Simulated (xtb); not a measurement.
H$_{2}$O$_{3}$P, doublet, at a GFN2-xTB geometry.

xtb was given this input:
```
$ xtb mol.xyz --gfn 2 --uhf 1 --json

# file mol.xyz
6

O      1.42718126    -0.12789257     0.47029264
P      0.19930598     0.02167539    -0.31483825
O     -0.89924470    -1.16220641     0.03202880
O     -0.64801295     1.33248531     0.10149128
H     -0.49333564    -2.02094205     0.15200512
H     -1.53564299     1.35672076    -0.25993305
```

Task: What partial charges in atom order does GFN2-xTB (xtb 6.7.1) give?

Result: O1 -0.33, P2 0.40, O3 -0.40, O4 -0.35, H5 0.33, H6 0.35

Task: What is the computed dipole moment (GFN2-xTB)?

Result: 3.68 D

Task: Give the total energy at the level GFN2-xTB.

Result: -15.777568 Ha
